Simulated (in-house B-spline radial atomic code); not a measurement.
B3LYP (VWN-RPA) excitations of the rutherfordium ion Rf⁴⁺

Method: B3LYP (VWN-RPA). Computed with an all-electron radial atomic-structure program (B-spline basis): linear response of the closed shell [Rn] 5f14 with the functional's adiabatic kernel; scalar-relativistic (spin-free one-electron X2C), finite nucleus, no spin-orbit coupling, no double excitations, S, P, D and F terms only; shells from n = 4 respond. Only terms of natural parity with L up to 3 were computed.

Spin-orbit coupling is strong here, so these LS terms don't match observed levels.

Command:
```bash
python run_td.py task.json out
```
Settings (radii: box in bohr, nucleus in fm):
```
Z                        104
electrons                100
configuration            [Rn] 5f14
hamiltonian              x2c
method                   b3lyp
box_radius               19.1
rms_radius               5.95324
intervals                70
```

Cost of the run: 15 s on 1 thread of Arm Neoverse N1, on a shared host.

The lowest states, in the order of their Tamm-Dancoff energies; the method's threshold (minus the highest occupied level) is 58.18 eV. Labels give the largest channel, * marks a mixed state, and oscillator strengths are full-response dipole values. Semilocal kernels can invert the small singlet-triplet splittings of Rydberg terms. Energies in eV:

```csv
state,full response,Tamm-Dancoff,oscillator strength
5f → 6d 3P,19.405,19.462,-
5f → 6d 3F,19.958,19.986,-
5f → 7s 3F,20.375,20.380,-
5f → 7s 1F*,?,?,-
5f → 6d 1F*,20.680,20.692,-
5f → 6d 1P,21.881,22.193,0.343
5f → 7p 3D,30.09,30.10,-
5f → 7p 1D,30.44,30.45,-
6p → 6d 3P,?,?,-
6p → 6d 3F,35.24,35.30,-
6p → 7s 3P,36.16,36.16,-
6p → 7s 1P,36.57,36.60,0.294
6p → 6d 1F,36.84,36.88,-
5f → 8s 3F,39.55,39.55,-
5f → 8s 1F,39.60,39.60,-
```

Where does 5f → 7s 1F lie?

At 20.498 eV in full response, 20.501 eV in Tamm-Dancoff.

Where does 6p → 6d 3P lie?

At 34.69 eV in full response, 34.76 eV in Tamm-Dancoff.

How large is the singlet-triplet splitting of 5f → 7s (F terms) in Tamm-Dancoff?

0.121 eV, from the unrounded values.

What polarisabilities and dispersion coefficient does the method give?

Dipole 4.478 bohr³, quadrupole 7.294 bohr⁵, C6 28.59 hartree·bohr⁶ for two such species.
